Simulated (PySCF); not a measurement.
A homologous series of growing length: n-germane amino/cyano. All species are isolated molecules in the gas phase. One relaxed conformer stands for each flexible species; it need not be the lowest. Strings in code marks are SMILES.

All values below come from TPSSh-D3(BJ)/def2-TZVP // PBE0-D3(BJ)/def2-SVP run with PySCF. Delta-SCF ions had no search for a lower state. 

| n | species | vertical ionisation energy (Delta-SCF) (eV) |
|---|---|---|
| 2 | `[C](#N)[GeH2][GeH2][NH2]` | 9.51 |
| 3 | `[GeH2]([GeH2][GeH2][NH2])[C]#N` | 9.23 |
| 4 | `N#[C][GeH2][GeH2][GeH2][GeH2][NH2]` | 8.90 |
| 5 | `N#[C][GeH2][GeH2][GeH2][GeH2][GeH2][NH2]` | 8.62 |

Task: Fit the vertical ionisation energy (Delta-SCF) to a + b/n by least squares and give the limit of the infinite chain.

Result: a = 8.15 eV and b = 2.84 eV, with a largest residual of 0.13 eV. The limit a is a rough one, since such series level off at large n.
